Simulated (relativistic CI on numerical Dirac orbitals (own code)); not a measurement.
# Calculated levels, Md93+

Calculated at this level of theory: Dirac-Coulomb-Breit CI, separate exchange-only KLI orbitals for each configuration, model QED (radiative potential, 1s self-energy scaled to tabulated hydrogen-like ionisation energies), unscaled Slater integrals (own radial code, finite nucleus).

Configurations in the expansion (outside the closed core 1s2): 2s²2p⁴, 2s2p⁵, 2p⁶, 2s²2p³3s, 2s²2p³3p, 2s²2p³3d, 2p⁵3s, 2p⁵3p, 2p⁵3d, 2s2p⁴3s, 2s2p⁴3p, 2s2p⁴3d, 2s²2p³4s, 2s²2p³4p, 2s²2p³4d, 2s²2p³4f. Levels of other configurations are missing.

The lowest level is 2s²2p⁴ ³P2, with 67 % of that term; Hund's rules for 2s²2p⁴ give ³P with J = 2, in agreement.

```
No.    Configuration  Term  J  E (10³ cm⁻¹)    %  Landé g  Lifetime (s)
  1           2s²2p⁴    ³P  2             0   67    1.267              
  2           2s²2p⁴    ¹S  0           805   66               3.91e-03
  3           2s²2p⁴    ³P  1         51108  100    1.441      4.10e-13
  4           2s²2p⁴    ¹D  2         51225   67    1.086      9.10e-13
  5            2s2p⁵   ³P°  2         56613  100    1.423      3.75e-15
  6            2s2p⁵   ¹P°  1         57721   65    1.113      1.56e-15
  7           2s²2p⁴    ³P  0        102956   66               1.40e-13
  8            2s2p⁵   ³P°  0        107985  100               1.86e-15
  9            2s2p⁵   ³P°  1        108338   65    1.222      1.81e-15
 10              2p⁶    ¹S  0        114822  100               9.28e-16
 11       2p³(2P°)3s   ³P°  2        127219   50    1.442      1.63e-15
 12       2p³(2P°)3s   ¹P°  1        127335   33    1.094      7.02e-16
 13       2p³(2P°)3p    ³D  2        128879   26    1.109      6.49e-14
 14       2p³(2P°)3p    ³P  1        128888   33    1.427      9.89e-14
 15       2p³(2P°)3p    ³D  3        143648   51    1.286      2.03e-14
 16       2p³(4S°)3p    ³P  1        143663   34    1.290      2.05e-14
 17       2p³(2P°)3p    ³P  2        144032   46    1.284      2.06e-14
 18       2p³(2D°)3p    ³P  0        144379   68               1.51e-14
 19       2p³(2P°)3d   ³D°  2        145057   33    1.012      1.52e-15
 20       2p³(2P°)3d   ³F°  3        145136   27    1.026      3.69e-15
 21       2p³(2P°)3d   ³D°  1        145200   37    1.028      6.40e-16
 22       2p³(2P°)3d   ³P°  0        145297   66               3.35e-14
 23       2p³(2P°)3d   ³F°  4        148223   52    1.209      5.63e-13
 24       2p³(4S°)3d   ³D°  2        148369   34    1.189      2.64e-16
 25       2p³(2P°)3d   ³D°  3        148532   49    1.194      1.17e-16
 26       2p³(2P°)3d   ¹P°  1        148716   31    1.094      1.72e-16
 27       2p³(4S°)3s   ⁵S°  2        178240   54    1.548      3.25e-15
 28       2p³(4S°)3s   ³S°  1        178392   56    1.266      6.96e-16
 29       2p³(2D°)3s   ³D°  3        178392  100    1.263      2.46e-15
 30       2p³(2D°)3s   ¹D°  2        178523   68    0.979      7.47e-16
 31       2p³(2P°)3s   ³P°  0        179182  100               1.61e-15
 32       2p³(2P°)3s   ³P°  1        179203   67    1.259      1.22e-15
 33       2p³(4S°)3p    ⁵P  1        179828   46    1.601      1.32e-13
 34       2p³(2D°)3p    ³F  2        179874   33    1.156      9.74e-14
 35       2p³(2D°)3p    ³F  3        179961   44    1.041      8.09e-14
 36       2p³(2D°)3p    ³P  2        180663   48    1.262      5.26e-14
 37       2p³(2P°)3p    ³D  1        180717   74    0.592      9.20e-14
 38       2p³(2P°)3p    ³P  0        181467   66               5.41e-14
 39  2s2p⁴(3P)<4P>3s    ⁵P  3        183023   68    1.488      3.42e-15
 40  2s2p⁴(3P)<4P>3s    ³P  2        183446   57    1.322      7.54e-16
 41  2s2p⁴(1S)<2S>3s    ³S  1        184460   66    1.933      1.10e-15
 42  2s2p⁴(3P)<2P>3s    ¹P  1        184566   36    0.933      5.53e-16
 43  2s2p⁴(3P)<2P>3s    ³P  2        184694   59    1.322      1.36e-15
 44  2s2p⁴(3P)<4P>3p   ³D°  3        184748   41    1.267      4.45e-16
 45  2s2p⁴(3P)<4P>3p   ⁵P°  2        184779   28    1.526      1.00e-15
```

Energies count from the lowest computed level; ° marks odd parity; lifetimes are radiative, by E1, M1, E2, M2, E3 decay to levels of this space only. Percentages are summed over parent terms; the parents shown are those of the largest component, closed shells are left out there, and <> holds an intermediate term.

The mean weight of the leading LS term, summed over parents, in these 45 levels is 57 %, and that of the leading jj configuration (from the same eigenvectors) 100 %, so jj coupling describes them better and the LS labels are nominal.

At this charge energies of transitions that change n are usually good to better than 1 %, and those within a shell (Δn = 0) to a few per cent.

LS names give the leading component of a level, which can be under half, so a name can repeat, a term be missing and a line seem to break the LS rules.

The calculation behind this took 0.66 s (wall time) on one thread (processor not recorded).
